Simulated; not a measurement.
Values are calculated unless marked as measured or tabulated.
Delta-SCF ionisation energy (eV) across the periodic table, neutral atoms in their NIST ground configurations, period by period with the f blocks last; some elements are not shown. Level of theory: Dirac Kohn-Sham, PBEsol, spin-unpolarised, spherical densities, finite nucleus; open shells are shared between the two j in proportion to 2j + 1; Fermi nuclear charge, rms radius of each element as measured or else 0.836 A^(1/3) + 0.57 fm (a radial shooting solver on a logarithmic mesh with Libxc functionals).

He 26.594
Li 5.187  Be 9.458  B 8.139  C 10.789  N 13.521  O 16.360  F 19.317  Ne 22.399
Mg 7.921  Al 5.736  Si 7.713  P 9.698  S 11.733  Cl 13.836  Ar 16.014
K 4.217  Ca 6.305  Sc 6.904  Ti 7.359  V 7.165  Cr 6.873  Mn 8.433  Fe 8.746  Co 6.423  Ni 6.265  Cu 8.104  Zn 9.900  Ga 5.682  Ge 7.456  As 9.161  Se 10.854  Br 12.559  Kr 14.291
Rb 4.069  Sr 5.896  Zr 7.171  Nb 6.653  Mo 6.906  Tc 8.197  Ru 7.301  Rh 7.464  Pd 9.125  Ag 7.748  Cd 9.310  In 5.372  Sn 6.912  Sb 8.361  Te 9.774  I 11.178  Xe 12.585
Cs 3.791  Ba 5.381  Lu 5.298  Hf 6.544  Ta 8.507  W 8.927  Re 9.295  Os 9.627  Ir 9.933  Pt 9.235  Au 9.450  Hg 10.746  Tl 5.257  Pb 6.723  Bi 8.098  Po 9.428  At 10.738  Rn 12.043
Fr 3.968  Ra 5.465  Lr 4.011  Rf 5.690  Db 6.731  Sg 7.727  Bh 8.694  Hs 9.643
La 6.058  Ce 6.258  Pr 5.742  Nd 5.818  Pm 5.893  Sm 5.965  Eu 6.037  Gd 6.674  Tb 6.181  Dy 6.253  Ho 6.326  Er 6.400  Tm 6.474  Yb 6.550
Ac 5.144  Th 6.224  Pa 5.423  U 5.446  Np 6.856  Pu 6.368  Am 6.431  Cm 5.271  Bk 6.560  Cf 6.627  Es 6.695  Fm 6.765  Md 6.838  No 6.912

Spin polarisation and multiplet splitting are left out, so open shells lie too high by an amount that depends on their filling. Sharing an open shell by 2j + 1 raises it above the true ground level by a part of the spin-orbit splitting, which enters the differences from NIST.

Beside tabulated values, note that spin-unpolarised runs miss the spin-polarisation part of the exchange energy of open shells.

Timing: 210 timed runs behind this took 0.03 to 5.2 s of wall time each (median 0.18 s), on one thread (processor not recorded).
